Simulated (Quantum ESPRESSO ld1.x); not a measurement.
Task: These are the eigenvalues of the occupied orbitals of an atom or ion with whole-number occupations (eV). Calculated with ld1.x of Quantum ESPRESSO 7.5: non-relativistic Kohn-Sham, LDA (Slater exchange, VWN5 correlation), spin-unpolarised, spherical densities, point nucleus.

| orbital | eigenvalue |
|---|---|
| 1s | -98850.497 |
| 2s | -23616.975 |
| 2p | -23351.810 |

Which element is it, and in what charge state? The configuration may be excited.

Result: Z = 87, francium, charge +81: Fr81+ in [He] 2s2 2p2. The list shows which subshells hold electrons but not how many an open one holds; the 1s level, -3632.7 hartree, gives Z - s = 85.2 by -(Z - s)^2/2, which with screening narrows Z to a few neighbours, and the depths of the outer levels then fix element, charge and occupations together.

Cost: the calculation behind this took 0.96 s on one thread (processor not recorded).
